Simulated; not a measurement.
PBE against PBE0 for ZrN. Each level is taken at its own relaxed geometries (where no basis is named, def2-TZVP with def2 ECPs; DFT functionals carry a dispersion term only where D3 is named).

The structure compared is the lowest at PBE0 among those that both levels reach and that pass the checks made (modes over 15 cm⁻¹, clear bonding, no singlet with degenerate open orbitals and, where defined, T1 under 0.022 for singlets or 0.03 for open shells and <S²> within 0.1 of the pure value). Its geometry at PBE:

```xyz
2

Zr    -0.0037     0.0145    -0.8543
N      0.0037    -0.0145     0.8543
```
Charge 0, spin multiplicity 2.

```tsv
quantity	PBE	r2SCAN	B3LYP (VWN5)	PBE0
quartet above doublet (kcal/mol)	41.6	32.2	38.2	…
mean N–Zr bond of the doublet (Å)	1.709	1.699	1.699	…
highest mode of the doublet (cm⁻¹)	1021	1049	1046	…
```

**Question.** Estimate the withheld PBE0 values from the levels shown.

**Answer.** 
- quartet above doublet (kcal/mol), PBE0: 36.6
- mean N–Zr bond of the doublet (Å), PBE0: 1.684
- highest mode of the doublet (cm⁻¹), PBE0: 1077

PBE − PBE0: quartet above doublet (kcal/mol) +5.0; mean N–Zr bond of the doublet (Å) +0.025; highest mode of the doublet (cm⁻¹) -56.

Energy differences are electronic, without zero-point terms. Open shells are unrestricted. The multiplicity alone is fixed; the levels may sit in different spatial states. CCSD(T) was run as well, but none of its ends passes the checks.

PBE0 is itself an approximate functional, so these are differences between two approximations. Differences are taken before rounding.
Like structures have the same bonds, angles within 12° and torsions within 30°; open shells and d-metal species must also agree within 0.045 Å and 12 % in the top mode, and such a diatomic may not be both longer by over 0.015 Å and stiffer by over 3 % at one level, to screen out the grossest mismatches of electronic state.
Spin–orbit coupling is left out, which matters for heavy atoms.
Bonds are judged by distance (1.2 times the sum of covalent radii, 1.32 for bridging hydrogen, 1.5 where pieces are held stiffly; atoms across a flat four-ring of two O, N, S or halogen bridges, and doubly bridged s-block atoms, are not joined).
